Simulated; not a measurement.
The plutonium ion Pu68+, configuration [Ar] 3d8 (the NIST ground configuration). All-electron calculation, non-relativistic Kohn-Sham, BLYP, spin-unpolarised, spherical densities, point nucleus; relativity is left out, which matters for an element this heavy. Program: a radial shooting solver on a logarithmic mesh with Libxc functionals.

Local quantities along the radius. ELF = 1/(1 + alpha^2) is the electron localisation function; alpha = (tau - tau_W)/tau_unif compares the Pauli kinetic energy density with that of the uniform gas.

r (bohr)     ELF    alpha
0.0007654  0.999  0.02370
0.0009653  0.999  0.02493
0.001227   0.999  0.02663
0.00156    0.999  0.02898
0.001967   0.999  0.03213
0.002501   0.999  0.03680
0.003179   0.998  0.04373
0.004009   0.997  0.05404
0.005097   0.995  0.07128
0.006479   0.990   0.1011
0.008171   0.977   0.1541
0.01039    0.936   0.2620
0.01321    0.811   0.4834
0.01665    0.565   0.8772
0.02117    0.358    1.340
0.02691    0.364    1.322
0.03394    0.548   0.9087
0.04315    0.713   0.6340
0.05485    0.699   0.6570
0.06917    0.486    1.028
0.08794    0.339    1.396
0.1118     0.529   0.9442
0.1421     0.755   0.5698
0.1792     0.791   0.5137
0.2278     0.640   0.7506
0.2896     0.223    1.869
0.3653     0.015    8.111
0.4643     0.000    76.14
0.5903     0.000     1782

On this mesh the ELF has minima near r = 0.024, 0.088 bohr, which separate the shells, and maxima near 0.049 (0.73), 0.16 (0.79).

Timing: the run behind this took 0.05 s of wall time on one thread of Arm Neoverse V2. The host was shared with other jobs, which can slow a run.
